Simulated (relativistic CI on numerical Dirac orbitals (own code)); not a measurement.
One change at a time: Ac LXXI

Base calculation: Dirac-Coulomb-Breit CI, separate exchange-only KLI orbitals for each configuration, QED by a radiative potential, unscaled Slater integrals.

Configuration list (outside the closed core [Ne]): 3s2 3p6 3d, 3s2 3p5 3d2, 3s 3p6 3d2, 3s2 3p6 4s, 3s2 3p6 4p, 3s2 3p6 4d, 3s2 3p5 3d 4s, 3s2 3p6 4f, 3s2 3p5 3d 4p, 3p6 3d3, 3p5 3d4, 3p5 3d3 4s. Double excitations out of closed p, d and f shells are left out; levels of such configurations are missing from the list, as are those of other unlisted configurations, and high levels can miss mixing partners. These lack a partner that the ground configuration has and come out too high: 3s2 3p5 3d 4p.

Variants: (1) configuration mixing switched off; (2) Breit term removed. Shifts of the energy above 3s2 3p6 3d 2D_3/2, in eV, for the lowest level and the first level of each name with at least 55 % of one term (blank where a level changes its place among those of its configuration and J or its character, or is not in the variant):

| Level | Base | Δ(1) | Δ(2) |
| --- | --- | --- | --- |
| 3s2 3p6 3d 2D_3/2 | 0.00 | 0.00 | 0.00 |
| 3s2 3p6 3d 2D_5/2 | 182.84 | -0.01 | +3.81 |
| 3s2 3p5 3d2 4D°_1/2 | 328.58 | -0.56 | +1.84 |
| 3s2 3p5 3d2 4G°_9/2 | 503.06 | -0.56 | +7.60 |
| 3s2 3p5 3d2 2H°_11/2 | 516.72 | -0.56 | +9.63 |
| 3s2 3p5 3d2 2G°_9/2 | 539.52 | -0.56 | +8.00 |
| 3s2 3p5 3d2 2F°_5/2 | 572.30 | -0.27 | +6.86 |
| 3s2 3p5 3d2 2P°_1/2 | 579.91 | -0.54 | +5.28 |
| 3s2 3p5 3d2 4G°_11/2 | 684.92 | -0.56 | +12.13 |
| 3s 3p6 3d2 4F_3/2 | 1476.07 | -0.70 | +2.79 |
| 3s 3p6 3d2 4F_7/2 | 1654.62 | -0.69 | +7.63 |
| 3s 3p6 3d2 4P_3/2 | 1668.43 | -0.71 | +5.62 |
| 3s 3p6 3d2 2G_9/2 | 1675.49 | -0.61 | +9.31 |
| 3s 3p6 3d2 2F_5/2 | 1679.56 | -0.59 | +7.09 |
| 3s 3p6 3d2 2G_7/2 | 1686.67 | -0.57 | +8.14 |
| 3s 3p6 3d2 2P_1/2 | 1697.15 | -0.10 | +5.16 |
| 3s 3p6 3d2 4F_9/2 | 1838.82 | -0.67 | +11.91 |

At this charge energies of transitions that change n are usually good to better than 1 %, and those within a shell (Δn = 0) to a few per cent.

Ionisation energy from the two ground configurations alone: base 8485.46 eV; Breit term removed 8493.91 eV. The NIST ASD value (theoretical) is 8480 eV.

LS names give the leading component of a level, which can be under half, so a name can repeat, a term be missing and a line seem to break the LS rules.

Timing: 3 timed runs behind this took 0.53 to 0.81 s of wall time each, on one thread of Arm Neoverse N1. The hosts were shared with other jobs, which can slow a run.
